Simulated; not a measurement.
Q: The table gives one normalised radial function P(r) = r R(r) (large component) of Rn18+ in [Xe] 4f14 (r in bohr). All-electron calculation, Dirac Kohn-Sham, exchange-only PBE, spin-unpolarised, spherical densities, finite nucleus; Fermi nuclear charge, rms radius 5.6915 fm. Program: a radial shooting solver on a logarithmic mesh with Libxc functionals.

r,P
0.0006681,0.0012
0.0008699,0.0019
0.001133,0.0031
0.001475,0.0050
0.001936,0.0082
0.002521,0.0132
0.003283,0.0211
0.004309,0.0338
0.00561,0.0526
0.007306,0.0805
0.009513,0.1202
0.01249,0.1757
0.01626,0.2429
0.02117,0.3160
0.02757,0.3764
0.03618,0.3899
0.04712,0.3105
0.06135,0.1071
0.07989,-0.1971
0.1049,-0.4836
0.1365,-0.5194
0.1778,-0.1676
0.2334,0.4445
0.3039,0.7898
0.3957,0.4545
0.5152,-0.4336
0.6763,-1.2205
0.8806,-1.2835
1.147,-0.7786
1.493,-0.2725
1.96,-0.0462
2.552,-0.0035

Which n and l does it have? It may be an empty orbital.

A: n = 5, l = 1: the number of nodes gives n - l - 1 = 3, the rise at small r points to l (this Dirac orbital starts outside the nucleus as r^gamma with gamma = sqrt((l + 1)^2 - (Z/c)^2) = 1.90; the j = 3/2 orbital of l + 1 starts with the same power, but with a smaller coefficient, and then steepens), and the extent must fit the shell. The curve is that of 5p3/2; the two j differ most near the nucleus, where j = l - 1/2 has the larger amplitude, and in heavy atoms j = l - 1/2 is also the more compact. 5p3/2: eigenvalue -460.34 eV, 3 radial nodes at r = 0.0678, 0.192, 0.457 bohr, <r> = 0.818 bohr, 90 % of the charge inside 1.15 bohr.

Run time: the run behind this took 0.12 s on one thread (processor not recorded).
